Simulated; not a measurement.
def2 core potentials replace the inner electrons of Bi.

Bi6O4(OH)4(CH3CO2)6 (charge 0, multiplicity 1)

The numbers are results of CAM-B3LYP-D3(BJ)/def2-SVP // PBE-D3(BJ)/def2-SVP, not measurements.

```
Quantity                                Value
-------------  ------------------------------
HOMO                                 -8.63 eV
dipole moment                          0.98 D
LUMO                                 -0.76 eV
HOMO–LUMO gap                         7.86 eV
total energy                    -3261.1364 Ha
cost           around 12 core-minutes (rough)
```

```xyz
60

Bi     2.8263     0.2597     0.1819
Bi     0.1628     2.8372     0.2409
Bi     0.2354     0.1888     2.8330
Bi    -2.5132     0.1204     0.0789
Bi     0.0867    -2.5016     0.1311
Bi     0.1223     0.0815    -2.5056
O      1.6658     1.6914     1.6783
H      2.2324     2.2569     2.2437
O      1.2286     1.2986    -0.9661
O      1.2903    -0.9559     1.2427
O      1.6901    -1.2859    -1.5755
H      1.6205    -2.1660    -2.0632
O     -0.9758     1.2385     1.2879
O     -1.5910     1.6861    -1.2962
H     -2.0776     1.6109    -2.1759
O     -1.2917    -1.5803     1.6937
H     -2.1694    -2.0706     1.6202
O     -1.0336    -1.0347    -1.0310
O      3.9258     2.4142    -0.0307
O      2.2959     4.0040     0.0070
C      3.4890     3.6028    -0.1730
C      4.5164     4.6445    -0.5935
H      5.3704     4.6275     0.1121
H      4.0698     5.6538    -0.6302
H      4.9203     4.3748    -1.5902
O     -0.0584     3.9483     2.3894
O     -0.0101     2.3262     3.9870
C     -0.1911     3.5178     3.5812
C     -0.5664     4.5553     4.6304
H     -0.8891     4.0715     5.5695
H     -1.3572     5.2230     4.2383
H      0.3202     5.1889     4.8381
O      2.3874    -0.0125     3.9437
O      3.9825     0.0330     2.3192
C      3.5763    -0.1572     3.5095
C      4.6117    -0.6196     4.5248
H      4.5050    -1.7157     4.6632
H      4.4254    -0.1450     5.5066
H      5.6361    -0.4070     4.1699
O     -3.4982    -2.3713     0.6212
O     -1.9878    -3.7123    -0.4013
C     -3.1725    -3.2671    -0.2263
C     -4.2660    -3.8035    -1.1273
H     -4.4010    -3.0517    -1.9335
H     -5.2223    -3.8717    -0.5759
H     -3.9940    -4.7777    -1.5730
O      0.6347    -3.4998    -2.3610
O     -0.4027    -2.0011    -3.7040
C     -0.2178    -3.1831    -3.2551
C     -1.1124    -4.2853    -3.7842
H     -1.5772    -4.0142    -4.7492
H     -1.9033    -4.4366    -3.0198
H     -0.5489    -5.2333    -3.8675
O     -2.3695     0.6137    -3.5058
O     -3.7098    -0.4176    -2.0004
C     -3.2624    -0.2380    -3.1838
C     -3.7930    -1.1387    -4.2804
H     -3.0344    -1.9373    -4.4206
H     -3.8679    -0.5835    -5.2339
H     -4.7627    -1.5937    -4.0087
```
